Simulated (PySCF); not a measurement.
# Broadened absorption spectrum of C4H11NSi2

Compound: C4H11NSi2.
Atom-mapped SMILES: `[H]/[N:4]=[CH:3]/[C:2]([CH3:1])=[CH:5]\[SiH2:6][SiH3:7]` (hydrogens: H8, H9, H10 on C1; H11 on C3; H12 on N4; H13 on C5; H14, H15 on Si6; H16, H17, H18 on Si7)

Level of theory: TDDFT CAM-B3LYP/def2-SVPD, vertical, gas phase, core orbitals frozen in the response in PySCF. One conformer (not necessarily the lowest) at the GFN2-xTB geometry, without solvent, vibrations or thermal averaging. Torsions of this conformer, `[H]/[N:4]=[CH:3]/[C:2]([CH3:1])=[CH:5]\[SiH2:6][SiH3:7]`: C1–C2–C3–N4 180°, C2–C5–Si6–Si7 -179°.

Each state is given a Gaussian of 0.3 eV full width at half maximum, with ε(max) = 2.175×10⁸ f / Δν̃ (Δν̃ the width in cm⁻¹). The width is an assumption, not a result. The curve ends short of the highest state used, and states not computed would add to its high-energy end.

```csv
E (eV),ε (L mol⁻¹ cm⁻¹)
3.70,0
3.79,1
3.88,7
3.98,26
4.07,51
4.17,59
4.26,40
4.36,15
4.45,3
4.55,0
4.64,0
4.74,10
4.83,115
4.93,961
5.02,3844
5.12,9982
5.21,13915
5.31,11209
5.40,5451
5.49,1616
5.59,245
5.68,37
5.78,8
5.87,3
5.97,13
6.06,64
6.16,220
6.25,422
6.35,691
6.44,1287
```

Q: Locate the maxima and give the states behind the curve.

A: 299 nm (4.15 eV), ε about 60, made up of S1 (100%); 237 nm (5.23 eV), ε about 14000, made up of S2 (100%) (ε in L mol⁻¹ cm⁻¹; maxima over ε = 5, shares over 10%). At its high-energy end, 6.44 eV, the curve is still rising (ε about 1300, from S4 and S5). The states used: S1 4.15 eV (f 0.0007); S2 5.22 eV (f 0.156); S3 5.62 eV (f 0.0002); S4 6.31 eV (f 0.0047); S5 6.62 eV (f 0.032); S6 6.84 eV (f 0.019); S7 6.91 eV (f 0.028); S8 7.04 eV (f 0.0002).

Q: What would ε be at 5.23 eV, the highest of these maxima, with half the width (0.15 eV)?

A: About 27900 L mol⁻¹ cm⁻¹ against 14000, a factor of about 1.99; a lone state at its own centre would give exactly 2.

Q: On this curve, what absorbance would a 10⁻⁴ mol/L sample give at 254 nm over a 1 cm path?

A: 254 nm is 4.881 eV, where ε is about 370 L mol⁻¹ cm⁻¹, so A = ε c l ≈ 0.037 (Beer–Lambert, with the gas-phase spectrum and the assumed width).

Q: Coming from long wavelengths, where does ε first pass 100 L mol⁻¹ cm⁻¹?

A: At about 257 nm (4.83 eV), 0.68 eV above S1.

Hardware: an Arm Neoverse V1 with one thread, no GPU, shared host. Cost: 66 s wall, 1.3 GiB resident at most.
